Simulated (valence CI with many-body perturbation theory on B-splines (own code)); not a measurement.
## At LIV: calculated level list

Method: valence CI with perturbative core correlation (CI+MBPT): four valence electrons over a frozen Dirac-Fock core [Ar] 3d10, a basis of 11 s, 11 p, 10 d, 8 f, 5 g, 2 h functions for each j, with the one-electron correlation potential Σ1, the two-electron term Σ2, the three-electron term Σ3, Breit, model QED; selected CI, second order for the rest, scaled by the run's own slope (own B-spline code, finite nucleus).

No measured spectrum was set against this ion. As an estimate, large intervals hold to a few tenths of a per cent, small ones and those within an open d or f shell to about a per cent. Among the levels kept, up to 420 cm⁻¹ of a level comes from second order outside the variational space, and about a tenth of that is noise between levels of different J, which matters for small intervals.

Levels 136 to 180 of 182, with energies above the lowest level, (4s^2 4p1/2^2) J=0. "Leading %" is the weight of the configuration and term that name the level; weights of strongly mixed levels are sums over their largest components and can fall short. In the jj column 3d3/2^4 stands for four electrons in 3d with j = 3/2.

```
No.  Configuration  Term  J  E (× 10³ cm⁻¹)  Leading %  Second component      g                   Leading jj
136        4s4p4d²   ⁵D°  2          7866.8         16   8 % 4s4p²4f ³F°  1.237  4s 4p1/2 4d3/2 4d5/2 (76 %)
137        4s4p4d²   ³G°  3          7889.5         17  11 % 4s4p²4f ⁵F°  1.059  4s 4p1/2 4d3/2 4d5/2 (51 %)
138        4s4p²4f   ⁵D°  4          7890.1         33  24 % 4s4p²4f ³G°  1.228  4s 4p1/2 4p3/2 4f7/2 (65 %)
139        4s4p²4f   ⁵G°  5          7897.3         54  28 % 4s4p²4f ⁵F°  1.269  4s 4p1/2 4p3/2 4f7/2 (91 %)
140        4s4p²4f   ³F°  2          7913.9         12  11 % 4s4p4d² ⁵S°  1.255  4s 4p1/2 4d3/2 4d5/2 (63 %)
141        4s4p²4d    ³D  3          7920.9         73    8 % 4s4p²4d ³F  1.275      4s 4p3/2^2 4d5/2 (98 %)
142        4s4p²4f   ⁵D°  3          7926.7         32  26 % 4s4p²4f ³G°  1.186  4s 4p1/2 4p3/2 4f7/2 (56 %)
143        4s4p²4f   ³G°  5          7935.9         42  25 % 4s4p²4f ⁵F°  1.213  4s 4p1/2 4p3/2 4f5/2 (47 %)
144        4s4p²4f   ³F°  3          7939.2         28  12 % 4s4p²4f ³D°  1.093  4s 4p1/2 4p3/2 4f5/2 (55 %)
145        4s4p²4f   ³D°  1          7941.5         22  20 % 4s4p²4f ⁵D°  1.019  4s 4p1/2 4p3/2 4f5/2 (61 %)
146        4s4p²4d    ³F  4          7949.5         61   19 % 4s4p²4d ¹G  1.177      4s 4p3/2^2 4d5/2 (97 %)
147        4s4p²4f   ³D°  2          7957.9         24  13 % 4s4p²4f ⁵F°  1.070  4s 4p1/2 4p3/2 4f5/2 (54 %)
148        4s4p²4f   ³P°  0          7960.1         57  40 % 4s4p²4f ⁵D°         4s 4p1/2 4p3/2 4f5/2 (96 %)
149        4s4p²4d    ³D  2          7961.8         34   32 % 4s4p²4d ¹D  1.218      4s 4p3/2^2 4d5/2 (92 %)
150        4s4p4d²   ⁵D°  4          7967.1         26  16 % 4s4p²4f ³F°  1.222  4s 4p1/2 4p3/2 4f5/2 (42 %)
151        4s4p²4f   ³P°  1          7974.6         21  16 % 4s4p²4f ⁵D°  1.192  4s 4p1/2 4d3/2 4d5/2 (51 %)
152        4s4p²4f   ³D°  2          7982.3         23  16 % 4s4p²4f ⁵D°  1.101  4s 4p1/2 4p3/2 4f7/2 (76 %)
153        4s4p²4f   ³G°  3          7983.8         56  26 % 4s4p²4f ³D°  0.963  4s 4p1/2 4p3/2 4f5/2 (70 %)
154        4s4p²4f   ³H°  6          7986.3         60  39 % 4s4p²4f ⁵G°  1.225  4s 4p1/2 4p3/2 4f7/2 (98 %)
155        4s4p²4f   ³F°  4          7988.8         30  16 % 4s4p²4f ⁵F°  1.170  4s 4p1/2 4p3/2 4f7/2 (73 %)
156        4s4p²4f   ³G°  5          8005.0         36  13 % 4s4p²4f ¹H°  1.189  4s 4p1/2 4p3/2 4f7/2 (47 %)
157        4s4p²4d    ¹D  2          8006.7         39   16 % 4s4p²4d ³D  1.153      4s 4p3/2^2 4d5/2 (96 %)
158        4s4p²4d    ³D  3          8030.4         48   20 % 4s4p²4d ¹F  1.255      4s 4p3/2^2 4d5/2 (93 %)
159        4s4p²4f   ³F°  2          8034.6         58   8 % 4s4p²4f ¹D°  0.767  4s 4p1/2 4p3/2 4f5/2 (91 %)
160        4s4p²4f   ¹F°  3          8037.0         45  17 % 4s4p²4f ³F°  1.051  4s 4p1/2 4p3/2 4f7/2 (70 %)
161        4s4p²4f   ³F°  2          8040.4         32  14 % 4s4p²4f ¹D°  0.980  4s 4p1/2 4p3/2 4f5/2 (56 %)
162        4s4p²4f   ³H°  4          8044.2         28  16 % 4s4p²4f ³G°  1.036  4s 4p1/2 4p3/2 4f5/2 (54 %)
163        4s4p²4d    ¹P  1          8074.1         35   35 % 4s4p²4d ³P  1.075      4s 4p3/2^2 4d5/2 (94 %)
164        4s4p²4f   ³D°  1          8078.8         60  20 % 4s4p²4f ³P°  0.859  4s 4p1/2 4p3/2 4f5/2 (65 %)
165        4s4p²4f   ¹D°  2          8081.3         44  17 % 4s4p²4f ³F°  0.983  4s 4p1/2 4p3/2 4f7/2 (73 %)
166        4s4p²4f   ³D°  3          8087.8         54  12 % 4s4p²4f ³G°  1.173  4s 4p1/2 4p3/2 4f7/2 (63 %)
167        4s4p²4f   ¹P°  1          8099.6         50  31 % 4s4p²4f ³D°  0.891  4s 4p1/2 4p3/2 4f7/2 (59 %)
168        4s4p²4f   ¹G°  4          8106.6         29  10 % 4s4p²4f ³G°  1.078  4s 4p1/2 4p3/2 4f7/2 (64 %)
169        4s4p²4f   ³D°  2          8117.8         16  15 % 4s4p²4f ³P°  1.263      4s 4p1/2 4d5/2^2 (44 %)
170        4s4p²4f   ¹H°  5          8118.9         39  30 % 4s4p²4f ³G°  1.085  4s 4p1/2 4p3/2 4f7/2 (87 %)
171        4s4p²4f   ³F°  4          8127.2         36  28 % 4s4p²4f ³G°  1.160  4s 4p1/2 4p3/2 4f7/2 (79 %)
172        4s4p²4f   ¹F°  3          8131.2         18   9 % 4s4p²4f ³G°  1.065  4s 4p1/2 4p3/2 4f5/2 (37 %)
173        4s4p²4d    ¹D  2          8145.9         39   24 % 4s4p²4d ³P  1.091      4s 4p3/2^2 4d5/2 (93 %)
174        4s4p²4f   ³F°  3          8148.1         22   9 % 4s4p4d² ³F°  1.153  4s 4p1/2 4p3/2 4f7/2 (52 %)
175        4s4p4d²   ³F°  4          8169.3         15   9 % 4s4p²4f ³F°  1.202      4s 4p1/2 4d5/2^2 (47 %)
176        4s4p²4f   ³P°  2          8192.0         20  11 % 4s4p²4f ³D°  1.202  4s 4p1/2 4p3/2 4f7/2 (49 %)
177        4s4p4d²   ³H°  5          8205.0         14  13 % 4s4p4d² ⁵G°  1.162      4s 4p1/2 4d5/2^2 (59 %)
178        4s4p4d²   ³P°  0          8237.7         74  15 % 4s4p4d² ⁵D°             4s 4p1/2 4d5/2^2 (95 %)
179        4s4p4d²   ³F°  3          8243.4         16  11 % 4s4p²4f ¹F°  1.149      4s 4p1/2 4d5/2^2 (52 %)
180        4s4p4d²   ³F°  2          8268.4         19  17 % 4s4p4d² ¹D°  1.078      4s 4p1/2 4d5/2^2 (78 %)
```

Where two levels of one J and parity lie close, their mixing, g and order are uncertain.

Timing: a run of the calculation behind this took 2.8 min of wall time on one thread of Arm Neoverse V1. The host was shared with other jobs, which can slow a run.
